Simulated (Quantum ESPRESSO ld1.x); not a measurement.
The numbers below are computed, except where a source is named.
Problem. The aim is the protactinium ion Pa2+ in [Rn] 5f2 6d1. This ld1.x (Quantum ESPRESSO 7.5) run was made with `OMP_NUM_THREADS=1 ld1.x < ld1.in > ld1.out`. Can the result be used? Name any fault.

```
 &input
    iswitch=1,
    rel=1,
    lsd=1,
    dft='PW',
    config='[Rn] 5f2 6d1',
    atom='Jo',
    prefix='ld1',
    max_out_wfc=37,
    file_charge='ld1.rho',
 /
```

Output (excerpt):

```
     Program LD1 v.7.5 starts

WARNING: Atom Jo not found
```

Solution. No (crashed). The line at issue: atom='Jo'. The symbol names no element; the program warns, takes a nuclear charge of zero and dies without a result. The sound input gives -27191.595 hartree.

Timing: of two timed runs behind this (1 unconverged or failed), the shorter lasted 0.58 s of wall time and the longer 1.1 s, on one thread (processor not recorded).
